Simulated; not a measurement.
Ar8+, 10 electrons, occupied as [He] 2s1 2p6 3s1 (not the ground configuration).

Method: scalar-relativistic Kohn-Sham, LDA (Slater exchange, Perdew-Wang correlation), spin-polarised, spherical densities, finite nucleus; open shells are filled with parallel spins first; Fermi nuclear charge, rms radius 3.4274 fm; computed with a radial shooting solver on a logarithmic mesh with Libxc functionals.

Energy parts (eV):
total: -13470.250
kinetic: 13539.826
electron-nucleus: -30207.441
Hartree: 3843.838
exchange-correlation: -646.473

Orbitals (lengths in bohr, moments of r in powers of bohr; r(90%) holds 90 % of the orbital's charge):
orbital  occ.  eigenvalue (eV)     <r^2>  r(90%)      <r>  <1/r>
1s up       1        -3326.979  0.009908   0.153  0.08583  17.67
1s down     1        -3323.363  0.009911   0.153  0.08585  17.66
2s up       1        -488.0493    0.1922   0.626   0.4035  3.649
2s down     0        -482.7104    0.1927   0.627   0.4039  3.644
2p up       3        -424.9403    0.1613   0.595   0.3619  3.562
2p down     3        -419.9843    0.1614   0.595   0.3620  3.563
3s up       1        -162.8226     1.337    1.58    1.085  1.317
3s down     0        -157.5338     1.357    1.59    1.092  1.311

The highest occupied level is 3s up at -162.82 eV. The configuration is held as typed, so some empty levels lie below it. The density falls to 0.001 e/bohr^3 at r = 2.08 bohr. Summed over all electrons, <r^2> = 2.517 bohr^2, which gives a Langevin (diamagnetic) susceptibility term of -1.99 x 10^-6 cm^3/mol. The spin density at the nucleus is 204.3 e/bohr^3 (1s 2.0, 2s 169.5, 3s 32.8).

The calculation behind this took 0.07 s of wall time on one thread (processor not recorded).
